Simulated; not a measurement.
Q: All-electron atom: Am LVIII in [Kr] 4d2. Calculated with a radial shooting solver on a logarithmic mesh with Libxc functionals: scalar-relativistic Kohn-Sham, exchange-only LDA, spin-polarised, spherical densities, point nucleus; open shells are filled with parallel spins first (spin-orbit coupling, left out, can overturn this in heavy ions). Some entries of the table are withheld. Estimate them.

orbital  occ.  eigenvalue (eV)  r(max) (bohr)  <r^2> (bohr^2)
1s up       1        -128773.8       0.007647       0.0002383
1s down     1        -128773.6       0.007647       0.0002383
2s up       1        -26967.65        0.04590        0.003541
2s down     1        -26964.38        0.04590        0.003541
2p up       3        -22702.78        0.03961        0.003225
2p down     3        -22699.87        0.03961        0.003224
3s up       1        -9144.050         0.1295         0.02219
3s down     1        -9141.697         0.1295         0.02218
3p up       3        -7959.741         0.1328         0.02389
3p down     3        -7957.176         0.1328         0.02388
3d up       5        -7020.371         0.1083         0.01971
3d down     5        -7017.203         0.1083         0.01970
4s up       1        -4297.006         0.2751         0.08768
4s down     1        -4288.461         0.2750         0.08769
4p up       3              (1)         0.2903         0.09758
4p down     3              (2)         0.2902         0.09762
4d up       2        -3488.734         0.2845         0.09672
4d down     0        -3480.268         0.2845         0.09678

A: 
(1) 4p up eigenvalue (eV): -3861.852
(2) 4p down eigenvalue (eV): -3853.419

Run time: the calculation behind this took 0.21 s (wall time) on one thread (processor not recorded).
